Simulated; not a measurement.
Results of a calculation; reference values are marked as such.
Initial-state core-level shifts of neutral francium when its valence configuration changes from [Rn] 7s1. Level of theory: scalar-relativistic Kohn-Sham, PBEsol, spin-polarised, spherical densities, point nucleus; open shells are filled with parallel spins first (spin-orbit coupling, left out, can overturn this in heavy ions) (a radial shooting solver on a logarithmic mesh with Libxc functionals). Shifts are changes of the shell-averaged eigenvalues in eV (positive: less bound).

valence          2p      3s      4d      5p
6d0.5 7s0.5  -0.294  -0.294  -0.293  -0.289
7p1          -1.513  -1.515  -1.515  -1.512
6d1          -0.617  -0.617  -0.616  -0.609
5f1          -3.591  -3.592  -3.591  -3.583

Run times: 5 timed runs behind this took 0.35 to 0.56 s of wall time each (median 0.38 s), on one thread (processor not recorded).
